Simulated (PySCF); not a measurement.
Screening by computed properties: pick the candidate that meets the target.

All species are isolated and taken at one optimised geometry, non-relativistic unless stated. Electronic properties by PySCF.

The conformers computed, where there is a choice (atom-mapped SMILES and torsion angles):
- `[CH:1]#[C:2][Si@@H:3]([CH:4]=[CH2:5])[CH2:6][GeH3:7]`: C2–Si3–C4–C5 126°, C2–Si3–C6–Ge7 56°
- `[CH:1]#[C:2][C@H:3]([GeH3:4])[SiH2:5][CH:6]=[CH2:7]`: C2–C3–Si5–C6 -179°, C3–Si5–C6–C7 113°
- `[SiH3:1][CH2:2][C:3]1=[CH:4][GeH2:5][CH:6]=[CH:7]1`: Si1–C2–C3–C4 98°
- `[CH2:1]=[C:2]([CH3:3])[GeH2:4][C:5]#[C:6][SiH3:7]`: C1–C2–Ge4–C5 125°
- `[CH:1]#[C:2]/[CH:3]=[CH:4]\[GeH2:5][CH2:6][SiH3:7]`: C3–C4–Ge5–C6 63°, C4–Ge5–C6–Si7 55°
- `[CH2:1]=[CH:2][SiH2:3][C:4]#[C:5][GeH2:6][CH3:7]`: C1–C2–Si3–C4 -1°

(1) Wanted: HOMO energy above -6.7 eV (B3LYP/def2-SVPD) and HOMO–LUMO gap below 5.4 eV (B3LYP/def2-SVPD), at PBE0-D3(BJ)/def2-SVP geometries. Which candidate meets both?
A. `[SiH3]CC1=[CH][GeH2][CH]=C1`
B. `C#C[C@H]([GeH3])[SiH2]C=C`
C. `C=[C](C)[GeH2][C]#C[SiH3]`
D. `C#C[Si@@H](C=C)[CH2][GeH3]`

(2) Wanted: smallest rotational constant below 0.5 GHz (PBE0-D3(BJ)/def2-SVP) and electronic spatial extent ⟨r²⟩ about the centre of nuclear charge above 1800 bohr² (B3LYP/def2-SVPD), at PBE0-D3(BJ)/def2-SVP geometries. Which candidate meets both?
A. `C=[C](C)[GeH2][C]#C[SiH3]`
B. `C=C[SiH2]C#[C][GeH2][CH3]`
C. `C#C/C=[CH]\[GeH2][CH2][SiH3]`
D. `C([SiH2][C@H](C#C)[GeH3])=C`
E. `C#C[Si@@H](C=C)[CH2][GeH3]`

(3) Wanted: vertical ionisation energy above 8.6 eV (ΔSCF B3LYP/def2-SVPD) and lowest singlet excitation below 5.2 eV (TDDFT B3LYP/def2-SVPD), at PBE0-D3(BJ)/def2-SVP geometries. Which candidate meets both?
A. `C#C/C=[CH]\[GeH2][CH2][SiH3]`
B. `[GeH3][C@@H](C#C)[SiH2]C=C`
C. `C#C[Si@@H](C=C)[CH2][GeH3]`
D. `[SiH3]CC1=[CH][GeH2][CH]=C1`

Results:

(1) A. Computed values:
```
                    species  HOMO energy  HOMO–LUMO gap
 C#C[Si@@H](C=C)[CH2][GeH3]     -7.71 eV        6.88 eV
  C=[C](C)[GeH2][C]#C[SiH3]     -7.48 eV        6.72 eV
  C#C[C@H]([GeH3])[SiH2]C=C     -7.00 eV        6.08 eV
[SiH3]CC1=[CH][GeH2][CH]=C1     -6.37 eV        4.80 eV
```

(2) B. Computed values:
```csv
species,smallest rotational constant,electronic spatial extent ⟨r²⟩ about the centre of nuclear charge
C=C[SiH2]C#[C][GeH2][CH3],0.450 GHz,2391 bohr²
C=[C](C)[GeH2][C]#C[SiH3],0.522 GHz,2147 bohr²
C#C[Si@@H](C=C)[CH2][GeH3],0.587 GHz,1836 bohr²
C([SiH2][C@H](C#C)[GeH3])=C,0.646 GHz,1715 bohr²
C#C/C=[CH]\[GeH2][CH2][SiH3],0.821 GHz,1539 bohr²
```

(3) A. Computed values:
```
                     species  vertical ionisation energy  lowest singlet excitation
 [SiH3]CC1=[CH][GeH2][CH]=C1                     8.26 eV                    4.29 eV
  [GeH3][C@@H](C#C)[SiH2]C=C                     8.91 eV                    5.43 eV
C#C/C=[CH]\[GeH2][CH2][SiH3]                     9.01 eV                    5.01 eV
  C#C[Si@@H](C=C)[CH2][GeH3]                     9.55 eV                    5.89 eV
```

Wall times with 17 atoms in the input: PBE0-D3(BJ)/def2-SVP geometry optimisation (5 runs), 2 to 4.5 min each; TDDFT B3LYP/def2-SVPD (6 runs), 2.8 to 11 min each. They ran on one thread of Arm Neoverse N1 or Arm Neoverse V1. This isn't a like-for-like benchmark. The hosts were shared with other jobs.
